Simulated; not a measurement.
Results of a calculation; reference values are marked as such.
Ionisation of the bohrium ion Bh2+, [Rn] 5f14 6d4 7s1, to [Rn] 5f14 6d4 as the strength of local exchange is varied. Code: a radial shooting solver on a logarithmic mesh with Libxc functionals. Model: Dirac Kohn-Sham, Slater X-alpha exchange (alpha = 2/3 is LDA exchange), no correlation, spin-unpolarised, spherical densities, point nucleus; open shells fill j = l - 1/2 first.

alpha	E(Bh2+) (hartree)	exchange (hartree)	IE (eV)	-e of the level emptied (eV)	<r> of it (bohr)
0.566	-41760.4133	-516.2813	24.823	20.709 (7s1/2)	2.648
0.629	-41817.9205	-574.5705	25.448	21.317 (7s1/2)	2.620
0.667	-41852.6472	-609.8087	25.829	21.688 (7s1/2)	2.604
0.952	-42114.0533	-876.0033	28.772	24.572 (7s1/2)	2.486
0.989	-42148.1139	-910.8087	29.164	24.959 (7s1/2)	2.471
1.017	-42173.9083	-937.1856	29.463	25.254 (7s1/2)	2.460
1.044	-42198.7969	-962.6512	29.752	25.540 (7s1/2)	2.450

NIST Atomic Spectra Database: 26.7 +/- 0.5 eV (semi-empirical). The Delta-SCF value meets it near alpha = 0.75. Spin polarisation and multiplet splitting are left out, so open shells lie too high by an amount that depends on their filling.

Beside tabulated values, note that spin-unpolarised runs miss the spin-polarisation part of the exchange energy of open shells.

Run times: 14 timed runs behind this needed 0.17 to 0.19 s of wall time each (median 0.18 s), on one thread (processor not recorded).
